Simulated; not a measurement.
The gradient vanishes at this geometry of Si6 (point group D2h).

```xyz
6

Si    -1.1778    -2.2780     0.0000
Si     1.1778    -2.2780     0.0000
Si     1.1655     0.0000     0.0000
Si    -1.1655     0.0000     0.0000
Si    -1.1778     2.2780     0.0000
Si     1.1778     2.2780     0.0000
```
Charge 0, spin multiplicity 1.

Task: A frequency calculation with PBE0-D3(BJ)/def2-TZVP, restricted as run follows. What does it show?

Result: Saddle of order 2, 287i, 119i cm⁻¹. Harmonic wavenumbers (cm⁻¹): 287i, 119i, 103, 134, 193, 318, 339, 399, 414, 447, 460, 577. The lowest imaginary mode moves all six atoms about equally, within the plane. Stepping along it and relaxing lowers the energy by 45.3 kcal/mol: the atoms rearrange to a network that is planar, 9 bonds (2 Si with 2 neighbours, 2 Si with 3 neighbours, 2 Si with 4 neighbours), and the point group is then C2h (first-order saddle, 54i cm⁻¹). Further pushes lead 0.46 kcal/mol lower still, to a minimum (three-dimensional, 9 bonds (2 Si with 2 neighbours, 2 Si with 3 neighbours, 2 Si with 4 neighbours); C2). The finite-difference Hessian keeps the D3 coordination weights fixed. The multiplicity was held at 1; other spin states were not compared, and one may lie lower.
